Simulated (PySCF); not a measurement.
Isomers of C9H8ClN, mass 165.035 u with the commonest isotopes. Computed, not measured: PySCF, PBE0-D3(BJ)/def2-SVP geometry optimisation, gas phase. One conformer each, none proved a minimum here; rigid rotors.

Task: Order these by dipole moment, largest first.
A. `CN1C=CC2=CC=CC(Cl)=C21`
B. `Cn1ccc2c(Cl)cccc21`
C. `[CH2:1]=[C:2]([Cl:3])/[CH:4]=[N:5]\[c:6]1[cH:7][cH:8][cH:9][cH:10][cH:11]1` with C1–C2–C4–N5 27°, C4–N5–C6–C7 -116°
D. `Cc1cc(Cl)cc2cccn12`
E. `[CH2:1]=[CH:2]/[N:3]=[CH:4]/[c:5]1[cH:6][cH:7][cH:8][cH:9][c:10]1[Cl:11]` with C1–C2–N3–C4 180°, N3–C4–C5–C6 0°
F. `[CH2:1]=[C:2]1[CH:3]=[C:4]([Cl:5])/[C:6]1=[CH:7]/[CH2:8][CH2:9][C:10]#[N:11]` with C6–C7–C8–C9 109°, C7–C8–C9–C10 179°
G. `[CH2:1]=[C:2]([Cl:3])/[CH:4]=[N:5]/[c:6]1[cH:7][cH:8][cH:9][cH:10][cH:11]1` with C1–C2–C4–N5 -179°, C4–N5–C6–C7 39°
H. `[CH3:1][C:2]#[C:3][CH2:4][c:5]1[cH:6][cH:7][n:8][cH:9][c:10]1[Cl:11]` with C3–C4–C5–C6 0°

Result: B (3.93 D), F (3.65 D), H (2.86 D), G (2.51 D), D (2.32 D), A (1.94 D), C (1.70 D), E (0.86 D).

Task: Order these by rotational constant B, smallest first.
A. `[CH2:1]=[C:2]1[CH:3]=[C:4]([Cl:5])/[C:6]1=[CH:7]/[CH2:8][CH2:9][C:10]#[N:11]` with C6–C7–C8–C9 109°, C7–C8–C9–C10 179°
B. `Cc1cc(Cl)cc2cccn12`
C. `Cn1ccc2cccc(Cl)c21`
D. `[CH2:1]=[C:2]([Cl:3])/[CH:4]=[N:5]\[c:6]1[cH:7][cH:8][cH:9][cH:10][cH:11]1` with C1–C2–C4–N5 27°, C4–N5–C6–C7 -116°
E. `Cn1ccc2c(Cl)cccc21`
F. `[CH3:1][C:2]#[C:3][CH2:4][c:5]1[cH:6][cH:7][n:8][cH:9][c:10]1[Cl:11]` with C3–C4–C5–C6 0°
G. `[CH2:1]=[CH:2]/[N:3]=[CH:4]/[c:5]1[cH:6][cH:7][cH:8][cH:9][c:10]1[Cl:11]` with C1–C2–N3–C4 180°, N3–C4–C5–C6 0°

Result: A (417.5 MHz), D (496.7 MHz), F (555.6 MHz), G (590.6 MHz), B (706.4 MHz), E (766.5 MHz), C (1113 MHz).

Task: Order these by radius of gyration √(Σ m r²/M), smallest first.
A. `Cc1cc(Cl)cc2cccn12`
B. `[CH2:1]=[CH:2]/[N:3]=[CH:4]/[c:5]1[cH:6][cH:7][cH:8][cH:9][c:10]1[Cl:11]` with C1–C2–N3–C4 180°, N3–C4–C5–C6 0°
C. `[CH2:1]=[C:2]([Cl:3])/[CH:4]=[N:5]/[c:6]1[cH:7][cH:8][cH:9][cH:10][cH:11]1` with C1–C2–C4–N5 -179°, C4–N5–C6–C7 39°
D. `[CH2:1]=[C:2]([Cl:3])/[CH:4]=[N:5]\[c:6]1[cH:7][cH:8][cH:9][cH:10][cH:11]1` with C1–C2–C4–N5 27°, C4–N5–C6–C7 -116°
E. `[CH2:1]=[C:2]1[CH:3]=[C:4]([Cl:5])/[C:6]1=[CH:7]/[CH2:8][CH2:9][C:10]#[N:11]` with C6–C7–C8–C9 109°, C7–C8–C9–C10 179°
F. `[CH3:1][C:2]#[C:3][CH2:4][c:5]1[cH:6][cH:7][n:8][cH:9][c:10]1[Cl:11]` with C3–C4–C5–C6 0°
G. `c1cc2ccn(C)c2c(Cl)c1`
H. `Cn1ccc2c(Cl)cccc21`

Result: G (2.265 Å), H (2.381 Å), A (2.447 Å), D (2.637 Å), B (2.684 Å), F (2.735 Å), C (2.871 Å), E (2.984 Å).

```
                SMILES  point group  Ia (u·Å²)  Ib (u·Å²)  Ic (u·Å²)      κ  μa (D)  μb (D)  μc (D)
    Cc1cc(Cl)cc2cccn12           Cs     274.43     715.48     986.74  -0.71    1.44    1.81    0.00
       CC#CCc1ccncc1Cl            –     328.18     909.53    1231.44  -0.74    2.81    0.52    0.00
    C=C/N=C/c1ccccc1Cl           Cs     333.37     855.76    1189.13  -0.70    0.76    0.40    0.01
  C=C(Cl)/C=N\c1ccccc1           C1     208.80    1017.57    1069.45  -0.98    0.40    1.12    1.21
    Cn1ccc2cccc(Cl)c21           Cs     393.97     454.06     844.84   0.50    0.75    1.78    0.00
C=C1C=C(Cl)/C1=C/CCC#N           C1     279.18    1210.46    1449.42  -0.91    3.63    0.10    0.41
    Cn1ccc2c(Cl)cccc21           Cs     277.49     659.34     933.61  -0.65    3.92    0.37    0.00
  C=C(Cl)/C=N/c1ccccc1           C1     182.10    1200.71    1337.37  -0.96    0.52    2.32    0.81
```

Time and hardware: 8 timed runs behind this (PBE0-D3(BJ)/def2-SVP geometry optimisation; inputs of 19 atoms) took 2.5 to 7.4 min of wall time each (median 3.8 min), on one thread of Arm Neoverse V1 (where recorded). Some hosts were shared with other jobs, which can slow a run.
